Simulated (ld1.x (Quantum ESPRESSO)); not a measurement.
LDA (PZ) PAW dataset for Tm, scalar-relativistic all-electron reference.

Input for ld1.x (Quantum ESPRESSO) 7.5:

```
&input
   title='Tm', zed=69., rel=1, dft='PZ', iswitch=3,
   config='[Xe] 4f13 5d0 6s2 6p0',
   nld=4, rlderiv=3.65, eminld=-6.0, emaxld=5.0, deld=0.02
 /
 &inputp
   pseudotype=3, lpaw=.true., tm=.true., lloc=-2, rcloc=1.75,
   nlcc=.true., new_core_ps=.true., rcore=0.45,
   which_augfun='BESSEL', rmatch_augfun=0.55,
   file_pseudopw='Tm.UPF', file_wfcaegen='ae.wfc', file_wfcncgen='nc.wfc', file_beta='beta', file_chi='chi', file_wfcusgen='us.wfc'
 /
8
5S  1  0   2.00   0.00  1.85  2.50  0.0
6S  2  0   2.00   0.00  1.85  2.50  0.0
5P  2  1   6.00   0.00  1.95  2.45  0.0
6P  3  1   0.00   0.00  1.95  2.45  0.0
5D  3  2   0.00   0.00  2.80  3.35  0.0
5D  3  2   0.00   3.95  2.80  3.35  0.0
4F  4  3  13.00   0.00  0.65  0.70  0.0
4F  4  3   0.00   0.45  0.65  0.70  0.0
 &test
   configts(1)='4f13 5s2 5p6 5d0 6s2 6p0'
 /
```

Command:

```bash
ld1.x < Tm.in > Tm.out
```

Resulting log (shortened: banner, matrices, multipoles, cross overlaps and the repeated all-electron block are left out):

```
Program LD1 v.7.5
     --------------------------- All-electron run ----------------------------

     Tm
     scalar relativistic calculation

     atomic number is 69.00
     dft =PZ   lsd =0 sic =0 latt =0  beta=0.20 tr2=1.0E-14
     Exchange-correlation= PZ
                           (   1   1   0   0   0   0   0)
     mesh =1269 r(mesh) = 101.07810 a.u. xmin = -7.00 dx = 0.01250
     1 Ry =  13.60569312 eV, c = 137.03599908

     n l     nl                  e(Ry)          e(Ha)          e(eV)
     1 0     1S 1( 2.00)     -4353.9946     -2176.9973    -59239.1150
     2 0     2S 1( 2.00)      -734.6682      -367.3341     -9995.6707
     2 1     2P 1( 6.00)      -648.9077      -324.4538     -8828.8385
     3 0     3S 1( 2.00)      -165.0723       -82.5361     -2245.9226
     3 1     3P 1( 6.00)      -139.1069       -69.5535     -1892.6464
     4 0     4S 1( 2.00)       -32.4727       -16.2363      -441.8129
     4 1     4P 1( 6.00)       -23.9363       -11.9682      -325.6704
     3 2     3D 1(10.00)      -106.9955       -53.4977     -1455.7475
     5 0     5S 1( 2.00)        -3.9349        -1.9674       -53.5368
     5 1     5P 1( 6.00)        -1.9880        -0.9940       -27.0485
     4 2     4D 1(10.00)       -12.6017        -6.3009      -171.4551
     4 3     4F 1(13.00)        -0.2435        -0.1218        -3.3135
     5 2     5D 1( 0.00)        -0.0701        -0.0351        -0.9539
     6 0     6S 1( 2.00)        -0.2967        -0.1483        -4.0367
     6 1     6P 1( 0.00)        -0.0860        -0.0430        -1.1706

     final scf error:  6.3E-15 reached in  37 iterations

     Etot =  -27118.058820 Ry,  -13559.029410 Ha, -368959.986400 eV

     Ekin =   29472.304008 Ry,   14736.152004 Ha,  400991.123958 eV
     Encl =  -66672.431755 Ry,  -33336.215877 Ha, -907124.646216 eV
     Eh   =   10635.457583 Ry,    5317.728792 Ha,  144702.772098 eV
     Exc  =    -553.388657 Ry,    -276.694328 Ha,   -7529.236241 eV

     normalization and overlap integrals

     s(1S/1S) =  1.000000  <r> =   0.0200  <r2> =    0.0005  r(max) =   0.0126
     s(2S/2S) =  1.000000  <r> =   0.0849  <r2> =    0.0085  r(max) =   0.0718
     s(2P/2P) =  1.000000  <r> =   0.0754  <r2> =    0.0069  r(max) =   0.0588
     s(3S/3S) =  1.000000  <r> =   0.2212  <r2> =    0.0559  r(max) =   0.2026
     s(3P/3P) =  1.000000  <r> =   0.2205  <r2> =    0.0563  r(max) =   0.2001
     s(4S/4S) =  1.000000  <r> =   0.4981  <r2> =    0.2802  r(max) =   0.4623
     s(4P/4P) =  1.000000  <r> =   0.5287  <r2> =    0.3183  r(max) =   0.4860
     s(3D/3D) =  1.000000  <r> =   0.1999  <r2> =    0.0469  r(max) =   0.1638
     s(5S/5S) =  1.000000  <r> =   1.2297  <r2> =    1.7064  r(max) =   1.0952
     s(5P/5P) =  1.000000  <r> =   1.4752  <r2> =    2.4892  r(max) =   1.2566
     s(4D/4D) =  1.000000  <r> =   0.5719  <r2> =    0.3800  r(max) =   0.4983
     s(4F/4F) =  1.000000  <r> =   0.8109  <r2> =    0.9283  r(max) =   0.4921
     s(5D/5D) =  1.000000  <r> =   3.6100  <r2> =   17.1167  r(max) =   2.1242
     s(6S/6S) =  1.000000  <r> =   3.9151  <r2> =   17.5196  r(max) =   3.2492
     s(6P/6P) =  1.000000  <r> =   5.7423  <r2> =   38.1991  r(max) =   4.6688

     ------------------------ End of All-electron run ------------------------

     --------------------- Generating PAW atomic setup --------------------

      Generating local potential from pseudized AE potential:
      Matching radius rcloc =   1.7500
      Enforcing V''(0)=0 (lloc=-2)

      Local pseudo, rcloc= 1.761 Estimated cut-off energy=    10.33 Ry

      Computing core charge for nlcc:

       r > 0.45 : true rho core
      Core charge pseudized with two Bessel functions
      Integrated core pseudo-charge :  21.04
      Wfc-us  5S rcutus= 2.499  Estimated cut-off energy=     9.29 Ry
      Wfc-us  6S rcutus= 2.499  Estimated cut-off energy=    18.97 Ry
      Wfc-us  5P rcutus= 2.437  Estimated cut-off energy=    14.40 Ry
      Wfc-us  6P rcutus= 2.437  Estimated cut-off energy=    26.83 Ry
      Wfc-us  5D rcutus= 3.373  Estimated cut-off energy=     9.96 Ry
      Wfc-us  5D rcutus= 3.373  Estimated cut-off energy=    14.32 Ry
      Wfc-us  4F rcutus= 0.698  Estimated cut-off energy=   317.96 Ry
      Wfc-us  4F rcutus= 0.698  Estimated cut-off energy=   320.40 Ry

     Required augmentation: BESSEL   radius:    0.550000
     Suggested rho cutoff for augmentation: 509.82 Ry

     Estimated PAW energy = -929.834996 Ryd

     ------------------- End of pseudopotential generation -------------------

     Computing logarithmic derivative in   3.65890
     Computing logarithmic derivative in   3.65890
     Computing the partial wave expansion
     R is outside the sphere for l=    0 j= 0.00
     R is outside the sphere for l=    0 j= 0.00
     R is outside the sphere for l=    1 j= 0.00
     R is outside the sphere for l=    1 j= 0.00
     R is outside the sphere for l=    2 j= 0.00
     R is outside the sphere for l=    2 j= 0.00
     R is outside the sphere for l=    3 j= 0.00
     R is outside the sphere for l=    3 j= 0.00

     ---------------------- Testing the pseudopotential ----------------------

     Tm
     scalar relativistic calculation

     atomic number is 69.00   valence charge is 23.00
     dft = SLA  PZ   NOGX NOGC   lsd =0 sic =0 latt =0  beta=0.20 tr2=1.0E-14
     mesh =1269 r(mesh) = 101.07810 xmin = -7.00 dx = 0.01250

     n l     nl             e AE (Ry)        e PS (Ry)    De AE-PS (Ry)
     4 3     4F   1(13.00)       -0.24354       -0.24389        0.00035
     1 0     5S   1( 2.00)       -3.93488       -3.93522        0.00034
     2 1     5P   1( 6.00)       -1.98802       -1.98833        0.00030
     3 2     5D   1( 0.00)       -0.07011       -0.07028        0.00017
     2 0     6S   1( 2.00)       -0.29669       -0.29674        0.00005
     3 1     6P   1( 0.00)       -0.08604       -0.08609        0.00006

     eps = 3.0E-15  iter = 27

     Etot =  -27118.058820 Ry,  -13559.029410 Ha, -368959.986400 eV
     Etotps =  -929.835031 Ry,    -464.917515 Ha,  -12651.050084 eV

     Ekin =     803.667898 Ry,     401.833949 Ha,   10934.458788 eV
     Encl =   -1604.775144 Ry,    -802.387572 Ha,  -21834.078135 eV
     Ehrt =     424.660403 Ry,     212.330202 Ha,    5777.799129 eV
     Ecxc =    -553.388188 Ry,    -276.694094 Ha,   -7529.229866 eV
     (Ecc =     -72.492527 Ry,     -36.246264 Ha,    -986.311077 eV)

     ---------------------- End of pseudopotential test ----------------------
```

The ghost test of this file was not conclusive. Its overlap operator is not positive definite in a basis up to 400 Ry (lowest eigenvalue p -23.77), so the file is unfit for use: the generalised eigenproblem breaks down once the basis is large enough, and its test numbers describe a broken file.

Generation and configuration tests took about 2 s on one core of a shared server CPU.

Transferability test of the new file with ld1.x, input:

```
&input
   title='Tm', zed=69., rel=1, dft='PZ', iswitch=2,
   config='[Xe] 4f13 5d0 6s2 6p0'
 /
 &test
   file_pseudo='Tm.UPF', nconf=10,
   configts(1)='4f13 5s2 5p6 5d0 6s2 6p0',
   configts(2)='4f13 5s2 5p6 5d0 6s1 6p0',
   configts(3)='4f13 5s2 5p6 5d0 6s0 6p0',
   configts(4)='4f12 5s2 5p6 5d0 6s0 6p0',
   configts(5)='4f13 5s2 5p5 5d0 6s2 6p0',
   configts(6)='4f13 5s2 5p6 5d0 6s0 6p2',
   configts(7)='4f12 5s2 5p6 5d1 6s1 6p0',
   configts(8)='4f13 5s2 5p6 5d0 6s0 6p1',
   configts(9)='4f13 5s2 5p6 5d0 6s2 6p0', lsdts(9)=1,
   configts(10)='4f13 5s2 5p6 5d0 6s1 6p0', lsdts(10)=1
 /
```

```bash
ld1.x < Tm.test.in > Tm.test.out
```

Pseudopotential blocks of its output, shortened (energy terms left out):

```
     ---------------------- Testing the pseudopotential ----------------------

     n l     nl             e AE (Ry)        e PS (Ry)    De AE-PS (Ry)
     4 3     4F   1(13.00)       -0.24354       -0.24389        0.00035
     1 0     5S   1( 2.00)       -3.93488       -3.93522        0.00034
     2 1     5P   1( 6.00)       -1.98802       -1.98833        0.00030
     3 2     5D   1( 0.00)       -0.07011       -0.07028        0.00017
     2 0     6S   1( 2.00)       -0.29669       -0.29674        0.00005
     3 1     6P   1( 0.00)       -0.08604       -0.08609        0.00006

     eps = 9.7E-15  iter = 27

     Etot =  -27118.058820 Ry,  -13559.029410 Ha, -368959.986401 eV
     Etotps =  -929.835034 Ry,    -464.917517 Ha,  -12651.050130 eV

     ---------------------- End of pseudopotential test ----------------------
```

The test run then stopped with an error in new_paw_hamiltonian: “negative rho”.
